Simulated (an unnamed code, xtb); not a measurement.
## Two structures of GaH3OSiSn

Structure X: a singlet given by its coordinates. Structure Y: a singlet given by its coordinates. Both are isolated molecules in the gas phase, relaxed with B3LYP-D3(BJ)/def2-SVP.

X (Å):

```
atom    x (Å)    y (Å)    z (Å)
  Ga  -0.2544  -0.0075  -1.4648
   O   0.4515  -0.1770   0.3618
  Si   0.8121  -1.7549   0.4663
  Sn   0.0762  -2.7267  -1.9569
   H   1.7825  -2.1766  -2.2128
   H  -0.6075   1.5286  -1.6740
   H   1.4469  -2.0357   1.8162
```

Close contacts (Å): Ga1–O2 1.97, Ga1–Sn4 2.78, O2–Si3 1.62, Si3–Sn4 2.71, Ga1–H6 1.59, Si3–H7 1.52, Sn4–H5 1.81.

Y (Å):

```csv
atom,x (Å),y (Å),z (Å)
Ga,-2.0320,0.3830,1.0315
O,-2.0264,-1.3893,0.6588
Si,-1.2677,-1.9846,-2.5215
Sn,-1.9074,-3.2063,-0.1869
H,-0.0448,-1.1457,-2.2886
H,-1.0076,-2.8202,-3.7392
H,-2.3735,-1.0296,-2.8658
```

Close contacts (Å): Ga1–O2 1.81, O2–Sn4 2.01, Si3–Sn4 2.71, Si3–H5 1.50, Si3–H6 1.50, Si3–H7 1.50.

Q: Estimate E(Y) − E(X) at the level CCSD(T)/def2-SVP + ΔMP2/def2-TZVPP.

A: Calculated at CCSD(T)/def2-SVP + ΔMP2/def2-TZVPP: E(Y) − E(X) = −0.370 eV, so structure Y lies lower.

Level by level:

```
                             level               geometry  E(Y) − E(X) (eV)  departure from the last row (eV)  job, with rough time for the two
                          GFN2-xTB               GFN2-xTB              +0.047                            +0.417                      optimisation
                         HF/STO-3G               GFN2-xTB              −0.769                            −0.399               single point, 8.9 s
                r2SCAN-D4/def2-SVP               GFN2-xTB              −0.597                            −0.227               single point, 4.5 s
             B3LYP-D3(BJ)/def2-SVP  B3LYP-D3(BJ)/def2-SVP              −0.767                            −0.397             optimisation, 2.5 min
                       HF/def2-SVP  B3LYP-D3(BJ)/def2-SVP              −0.904                            −0.534           part of the CCSD(T) run
                      MP2/def2-SVP  B3LYP-D3(BJ)/def2-SVP              −0.567                            −0.196           part of the CCSD(T) run
                  CCSD(T)/def2-SVP  B3LYP-D3(BJ)/def2-SVP              −0.655                            −0.285                      single point
CCSD(T)/def2-SVP + ΔMP2/def2-TZVPP  B3LYP-D3(BJ)/def2-SVP              −0.370                                                  single point, 46 s
```

GFN2-xTB puts the two in the other order. The largest departure from CCSD(T)/def2-SVP + ΔMP2/def2-TZVPP is that of HF/def2-SVP, 0.534 eV. The last row adds to CCSD(T) the change of the MP2 difference between the two basis sets, here +0.285 eV, a large step that makes the value less sure.

With harmonic frequencies from B3LYP-D3(BJ)/def2-SVP (ideal gas, rigid rotor, one conformer each, 298.15 K, 1 atm): on the last row, ΔE + ΔZPE = −0.296 eV. A mode under 50 cm⁻¹ makes harmonic enthalpies and free energies unreliable, so none is given.

The correlated steps freeze 19 core orbitals; the filled d shell of Ga and Sn is correlated, in a basis made for valence electrons. Atoms past krypton carry core potentials in the def2 sets, other sets are all-electron and non-relativistic, and no spin–orbit term is included. Programs: unnamed code, xtb 6.7.1; the last row on 2 threads of Intel(R) Xeon(R) Platinum 8259CL CPU @ 2.50GHz (Skylake/Cascade Lake) on a shared host.

Wall times with 7 atoms in the input: unnamed code (12 runs), 2 s to 2.2 min each. They ran on 2 threads of Intel Xeon Platinum 8259CL (Skylake/Cascade Lake). The times give a sense of scale. The machines were shared, and the unnamed code was a development build.
